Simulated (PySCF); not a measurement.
## Substituent chemical shifts

Parent skeleton `[BH3-:1][N+:2]#[C:3][CH3:4]`; one hydrogen on atom 4 is replaced by X. Hydrogens on one atom are averaged.

- geometry from PBE0-D3(BJ)/def2-SVP
- PBE0/pcSseg-1 with gauge-including orbitals
- code: PySCF 2.14
- non-relativistic Hamiltonian, a single conformation, gas phase, rapidly exchanging positions averaged

Scale: 11B against BF3·OEt2; NH3 for 15N; 13C and 1H vs TMS (reference shieldings calculated alike).

Parent (X = H): B1 -36.4, N2 238.2, C3 113.1, C4 2.2, H(B1) 2.13, H(C4) 2.18 ppm. Effects are Δδ = δ(X) − δ(H), positive for deshielding.

Problem. Give Δδ (ppm) for X = CN, OiPr, B(OMe)2, CONMe2, SOCH3, OCHF2.

Solution. 
| X | SMILES | B1 | N2 | C3 | C4 | H(B1) | H(C4) |
| --- | --- | --- | --- | --- | --- | --- | --- |
| CN | [BH3-][N+]#CCC#N | -0.3 | +10.5 | -7.1 | +6.4 | +0.13 | +1.23 |
| OiPr | [BH3-][N+]#CCOC(C)C | -0.3 | +7.7 | +2.4 | +54.2 | +0.03 | +2.05 |
| B(OMe)2 | [BH3-][N+]#CCB(OC)OC | +0.1 | -3.4 | +2.8 | +0.6 | -0.03 | -0.23 |
| CONMe2 | [BH3-][N+]#CCC(=O)N(C)C | +0.0 | +7.8 | -0.4 | +23.7 | +0.06 | +1.17 |
| SOCH3 | [BH3-][N+]#CC[S@](C)=O | -0.1 | +13.5 | -3.8 | +41.8 | +0.10 | +1.06 |
| OCHF2 | [BH3-][N+]#CCOC(F)F | -0.5 | +11.9 | -1.6 | +49.6 | +0.10 | +2.23 |

Problem. Which position responds most, and to which substituents?

Solution. C4: from +0.6 ppm with B(OMe)2 to +54.2 ppm with OiPr.

Experimental scales use liquid or dissolved standards, which lie at an offset from isolated NH3 (liquid NH3: subtract about 20 ppm). Unscaled 15N shifts of sp2 nitrogen come out 20 to 40 ppm too high even then.

Cost: 7 timed runs behind this (PBE0/pcSseg-1 NMR shielding; inputs of 10 to 20 atoms) took 7.1 to 83 s of wall time each (median 35 s), on one thread of various Arm Neoverse and Intel Xeon processors (where recorded). Some hosts were shared with other jobs, which can slow a run.
